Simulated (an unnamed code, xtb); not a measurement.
Bond length: GFN2-xTB against PBE0 for 7 species with O–H bonds (Å; each level at its own relaxed geometries; xtb for GFN2-xTB; the unnamed code for the rest; where no basis is named, def2-TZVP; DFT functionals carry a dispersion term only where D3 is named).

```tsv
species	quantity	GFN2-xTB
Si(OH)4 (SMILES O[Si](O)(O)O), singlet	mean O–H bond	0.952
[GeH3O3]+, singlet	mean O–H bond	0.969
GaCl(OH)2, singlet	mean O–H bond	0.958
SiCl(OH)3, singlet	mean O–H bond	0.953
boric acid (SMILES OB(O)O), singlet	mean O–H bond	0.956
Si(Me)3(OH) (SMILES C[Si](C)(C)O), singlet	mean O–H bond	0.953
[GeH5O4]+ (SMILES [OH][Ge]([OH])([OH])[OH2+]), singlet	mean O–H bond	0.964
```

**Question.** In which direction, and by how much, should these GFN2-xTB values differ from PBE0?

**Answer.** Over these rows GFN2-xTB lies above PBE0 in 1 and below it in 6. Mean signed difference -0.003 Å (median -0.003), mean absolute 0.003 Å. Range: -0.006 (Si(OH)4 (SMILES O[Si](O)(O)O), singlet) to +0.001 ([GeH3O3]+, singlet); nearest: [GeH3O3]+, singlet.

```tsv
species	quantity	GFN2-xTB	PBE	PBE0	GFN2-xTB − PBE0
Si(OH)4 (SMILES O[Si](O)(O)O), singlet	mean O–H bond	0.952	0.970	0.958	-0.006
[GeH3O3]+, singlet	mean O–H bond	0.969	0.981	0.968	+0.001
GaCl(OH)2, singlet	mean O–H bond	0.958	0.973	0.960	-0.002
SiCl(OH)3, singlet	mean O–H bond	0.953	0.970	0.958	-0.005
boric acid (SMILES OB(O)O), singlet	mean O–H bond	0.956	0.971	0.960	-0.003
Si(Me)3(OH) (SMILES C[Si](C)(C)O), singlet	mean O–H bond	0.953	0.969	0.957	-0.004
[GeH5O4]+ (SMILES [OH][Ge]([OH])([OH])[OH2+]), singlet	mean O–H bond	0.964	0.979	0.967	-0.002
```

PBE0 is itself an approximate functional, so these are differences between two approximations. How the rows were picked: each rests on the lowest structure that PBE0 found for a species, here main-group singlets alone whose bonds of this kind lie within 0.06 Å of each other, and only if it has the bonds drawn (isomer and cluster sets apart). 13 such values of this class stand on points that pass the checks (modes over 15 cm⁻¹, clear bonding, no singlet with degenerate open orbitals and, where defined, T1 under 0.022 for singlets or 0.03 for open shells and <S²> within 0.1 of the pure value); species with a large T1 in CCSD(T) are not taken. For 7 of them GFN2-xTB reaches like points (same bonds, angles within 12°, torsions within 30°, angle sums at three-coordinate atoms within 8°) that pass too; the other 6 are left out, so the spread may be understated. All of them are shown. Differences are taken before rounding.
